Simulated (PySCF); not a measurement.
What settings do to a single point of [La(H2O)4]3+

The sound run of [La(H2O)4]3+ (singlet) uses PySCF 2.14.0, RKS PBE0, La lcecp-1-SVP with ECP46, O def2-SVP, H def2-SVP; non-relativistic Hamiltonian with scalar-relativistic core potentials where named; density fitting; no spin-orbit coupling, grid (50, 194), threshold 1e-8 Eh and 55 cycles, at the relaxed geometry:

```xyz
13

La    0.0001    0.0000    0.0000
O     1.4593    1.3453    1.4061
H     1.4036    1.5005    2.3746
H     2.2553    1.8573    1.1435
O    -1.4591   -1.4061    1.3454
H    -2.2555   -1.1434    1.8571
H    -1.4037   -2.3746    1.5004
O     1.4593   -1.3453   -1.4061
H     2.2553   -1.8573   -1.1435
H     1.4036   -1.5005   -2.3746
O    -1.4591    1.4061   -1.3454
H    -1.4037    2.3746   -1.5004
H    -2.2555    1.1434   -1.8571
```

There La1 has a Mulliken charge of 1.89 e and the dipole about the centre of mass is 0.00 D. Each run below changes one thing and starts from free metal ions and neutral atoms unless it says otherwise; with 55 cycles, smearing, a level shift and second-order steps follow where DIIS fails, and their cycles count. Energy shifts count from the sound run. On f atoms grids over 110 angular points are at least (60, 302).

| change | outcome | cycles | energy shift (eV) | largest force component (eV/Å) | charge on La1 (e) | dipole about the centre of mass (D) |
| --- | --- | --- | --- | --- | --- | --- |
| all coordinates × 1.05 | converged | 9 | 0.66 | 2.04 | 1.94 | 0.00 |
| start from the bare core Hamiltonian, limit 94 cycles | converged | 12 | 0.0000 | 0.01 | 1.89 | 0.00 |

(1) How does the run with this change end: grid (40, 110)?

Forces carry noise of the integration grid, about 0.01 to 0.03 eV/Å.

No frequency check is given that shows the relaxed geometry to be a minimum, and it was reached by following one of several unstable modes of a saddle point.

Results:

(1) outcome converged, cycles 8, energy shift (eV) 0.0751, largest force component (eV/Å) 0.04, charge on La1 (e) 1.88, dipole about the centre of mass (D) 0.00.

Cost: 5 timed runs behind this (inputs of 13 atoms) needed 4.9 to 97 s of wall time each (median 7 s), on 2 threads of Arm Neoverse V2. The hosts were shared with other jobs, which can slow a run.
